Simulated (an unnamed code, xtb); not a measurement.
One start relaxed at several levels (xtb for GFN2-xTB, else the unnamed code in def2-TZVP; the unnamed code runs restricted): B2Cl4, start arrangement: two intended bridges, planar ring.

```xyz
6

B     -0.4311    -0.9138    -0.9618
B      0.4311     0.9138     0.9618
Cl    -1.0059    -2.1322    -2.2443
Cl     1.0059     2.1322     2.2443
Cl    -0.0763     1.0633    -0.9760
Cl     0.0763    -1.0633     0.9760
```
Charge 0, spin multiplicity 1.

The start has about D2h symmetry, which a relaxation tends to keep; saddle points are then followed down their imaginary modes, and whether a run stops on one can hang on numerical noise. Bonds are judged by distance (1.2 times the sum of covalent radii, 1.32 for bridging hydrogen, 1.5 where pieces are held stiffly; atoms across a flat four-ring of two O, N, S or halogen bridges, and doubly bridged s-block atoms, are not joined).

```
level                            first stationary point  lowering from it (kcal/mol)                                                                                                             final structure  point group  B–Cl bonds (Å)  lowest mode (cm⁻¹)  rough cost (core-s, shared machine)
-------------------  ----------------------------------  ---------------------------  --------------------------------------------------------------------------------------------------------------------------  -----------  --------------  ------------------  -----------------------------------
GFN2-xTB             saddle of order 2, 515i, 426i cm⁻¹                         32.5  network as at the start; three-dimensional, 6 bonds (2 B with 3 neighbours, 2 Cl with 1 neighbour, 2 Cl with 2 neighbours)          C2h  1.784 to 1.836                  74                                    -
B3LYP (VWN5)-D3(BJ)  saddle of order 2, 458i, 176i cm⁻¹                         80.2                                                                         complex of BCl3 + BCl (closest contact B···B 3.1 Å)           Cs  1.716 to 1.752                   9                                 1000
```

GFN2-xTB: Another start of this set ends 68.3 kcal/mol lower at this level (ClB(Cl)B(Cl)Cl; D2d).
B3LYP (VWN5)-D3(BJ): Another start of this set ends 63.6 kcal/mol lower at this level (ClB(Cl)B(Cl)Cl; D2d).
B3LYP (VWN5)-D3(BJ): At the end point: Distances between the pieces and their soft modes are only loosely converged.
